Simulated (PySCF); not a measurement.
Isomers of C4H13ClSi3, mass 180.001 u with the commonest isotopes. Method: PBE0/pcSseg-1 in PySCF (dipole) on a GFN2-xTB geometry, gas phase. One conformer each, none proved a minimum here; rigid rotors.

Question: Order these by rotational constant A, largest first.
A. `[CH2:1]=[C:2]([CH3:3])[SiH2:4][C@H:5]([SiH3:6])[SiH2:7][Cl:8]` with C1–C2–Si4–C5 63°, C2–Si4–C5–Si6 -175°, Si4–C5–Si7–Cl8 -176°
B. `[SiH3:1][CH2:2][SiH2:3]/[CH:4]=[CH:5]\[SiH2:6][CH2:7][Cl:8]` with Si1–C2–Si3–C4 -179°, C2–Si3–C4–C5 -81°, C4–C5–Si6–C7 -83°, C5–Si6–C7–Cl8 -58°
C. `[SiH3:1][CH2:2][C@@H:3]1[CH2:4][Si@H:5]([CH2:6][Cl:7])[SiH2:8]1` with Si1–C2–C3–C4 -61°, C4–Si5–C6–Cl7 -174°, C2–C3–C4–Si5 -145°, C3–C4–Si5–C6 134°, C4–Si5–Si8–C3 -12°, C2–C3–Si8–Si5 139°

Answer: C (2413 MHz), B (2092 MHz), A (1276 MHz).

Question: Order these by radius of gyration √(Σ m r²/M), smallest first.
A. `[CH2:1]=[C:2]([CH3:3])[SiH2:4][C@H:5]([SiH3:6])[SiH2:7][Cl:8]` with C1–C2–Si4–C5 63°, C2–Si4–C5–Si6 -175°, Si4–C5–Si7–Cl8 -176°
B. `[SiH3:1][CH2:2][C@@H:3]1[CH2:4][Si@H:5]([CH2:6][Cl:7])[SiH2:8]1` with Si1–C2–C3–C4 -61°, C4–Si5–C6–Cl7 -174°, C2–C3–C4–Si5 -145°, C3–C4–Si5–C6 134°, C4–Si5–Si8–C3 -12°, C2–C3–Si8–Si5 139°
C. `[SiH3:1][CH2:2][SiH2:3]/[CH:4]=[CH:5]\[SiH2:6][CH2:7][Cl:8]` with Si1–C2–Si3–C4 -179°, C2–Si3–C4–C5 -81°, C4–C5–Si6–C7 -83°, C5–Si6–C7–Cl8 -58°

Answer: A (2.573 Å), B (2.892 Å), C (3.016 Å).

Question: Order these by rotational constant B, largest first.
A. `[SiH3:1][CH2:2][C@@H:3]1[CH2:4][Si@H:5]([CH2:6][Cl:7])[SiH2:8]1` with Si1–C2–C3–C4 -61°, C4–Si5–C6–Cl7 -174°, C2–C3–C4–Si5 -145°, C3–C4–Si5–C6 134°, C4–Si5–Si8–C3 -12°, C2–C3–Si8–Si5 139°
B. `[CH2:1]=[C:2]([CH3:3])[SiH2:4][C@H:5]([SiH3:6])[SiH2:7][Cl:8]` with C1–C2–Si4–C5 63°, C2–Si4–C5–Si6 -175°, Si4–C5–Si7–Cl8 -176°
C. `[SiH3:1][CH2:2][SiH2:3]/[CH:4]=[CH:5]\[SiH2:6][CH2:7][Cl:8]` with Si1–C2–Si3–C4 -179°, C2–Si3–C4–C5 -81°, C4–C5–Si6–C7 -83°, C5–Si6–C7–Cl8 -58°

Answer: B (582.5 MHz), A (376.8 MHz), C (338.2 MHz).

```csv
SMILES,point group,Ia (u·Å²),Ib (u·Å²),Ic (u·Å²),κ,μa (D),μb (D),μc (D)
[SiH3]C[C@@H]1C[Si@H](CCl)[SiH2]1,C1,209.42,1341.25,1460.43,-0.97,1.54,0.51,0.33
C=C(C)[SiH2][C@H]([SiH3])[SiH2]Cl,C1,395.99,867.56,1119.12,-0.68,1.97,0.07,0.04
[SiH3]C[SiH2]/C=C\[SiH2]CCl,C1,241.56,1494.42,1538.84,-0.99,1.49,0.26,0.81
```

Time and hardware: 3 timed runs behind this (PBE0/pcSseg-1 NMR shielding; inputs of 21 atoms) took 90 s to 2.4 min of wall time each, on one thread of various Arm Neoverse and Intel Xeon processors. The hosts were shared with other jobs, which can slow a run.
